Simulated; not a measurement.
Values are calculated unless marked as measured or tabulated.
All-electron atom: Ta II in [Xe] 4f14 5d3 6s1.

Level of theory: Dirac Kohn-Sham, Wu-Cohen GGA, spin-unpolarised, spherical densities, finite nucleus; open shells fill j = l - 1/2 first; Fermi nuclear charge, rms radius 5.3507 fm (a radial shooting solver on a logarithmic mesh with Libxc functionals).

Energy parts (hartree):
total: -15622.2091
kinetic: 17529.0043
electron-nucleus: -38940.4875
Hartree: 6105.2910
exchange-correlation: -316.0169

Orbitals (lengths in bohr, moments of r in powers of bohr; r(90%) holds 90 % of the orbital's charge):
| orbital | occ. | eigenvalue (hartree) | <r^2> | r(90%) |
|---|---|---|---|---|
| 1s1/2 | 2 | -2471.572 | 0.0004790 | 0.0340 |
| 2s1/2 | 2 | -424.5848 | 0.007319 | 0.122 |
| 2p1/2 | 2 | -405.9190 | 0.005233 | 0.108 |
| 2p3/2 | 4 | -359.2381 | 0.006436 | 0.118 |
| 3s1/2 | 2 | -97.44618 | 0.04788 | 0.300 |
| 3p1/2 | 2 | -89.12193 | 0.04398 | 0.292 |
| 3p3/2 | 4 | -79.07357 | 0.05061 | 0.312 |
| 3d3/2 | 4 | -64.96522 | 0.03932 | 0.285 |
| 3d5/2 | 6 | -62.77635 | 0.04115 | 0.291 |
| 4s1/2 | 2 | -20.05783 | 0.2379 | 0.659 |
| 4p1/2 | 2 | -16.62212 | 0.2458 | 0.676 |
| 4p3/2 | 4 | -14.30646 | 0.2819 | 0.724 |
| 4d3/2 | 4 | -8.64932 | 0.3096 | 0.776 |
| 4d5/2 | 6 | -8.22395 | 0.3234 | 0.793 |
| 4f5/2 | 6 | -1.19637 | 0.5121 | 1.06 |
| 4f7/2 | 8 | -1.12352 | 0.5315 | 1.08 |
| 5s1/2 | 2 | -2.92722 | 1.366 | 1.59 |
| 5p1/2 | 2 | -1.93252 | 1.694 | 1.79 |
| 5p3/2 | 4 | -1.61127 | 2.008 | 1.95 |
| 5d3/2 | 3 | -0.39373 | 5.134 | 3.29 |
| 5d5/2 | 0 | -0.37056 | 5.530 | 3.41 |
| 6s1/2 | 1 | -0.42473 | 10.57 | 4.46 |
| 6p1/2 | 0 | -0.25830 | 16.64 | 5.67 |
| 6p3/2 | 0 | -0.23150 | 19.43 | 6.11 |

The highest occupied level is 5d3/2 at -10.714 eV. For comparison, the ionisation energy in NIST's Atomic Spectra Database is 16.2 eV (semi-empirical). In exact Kohn-Sham theory the highest level is minus the ionisation energy, but local and semilocal functionals leave it too shallow, through self-interaction and a potential that decays too fast; potentials with the right tail come closer.

Beside tabulated values, note that spin-unpolarised runs miss the spin-polarisation part of the exchange energy of open shells.

Cost: the run behind this took 0.28 s on one thread (processor not recorded).
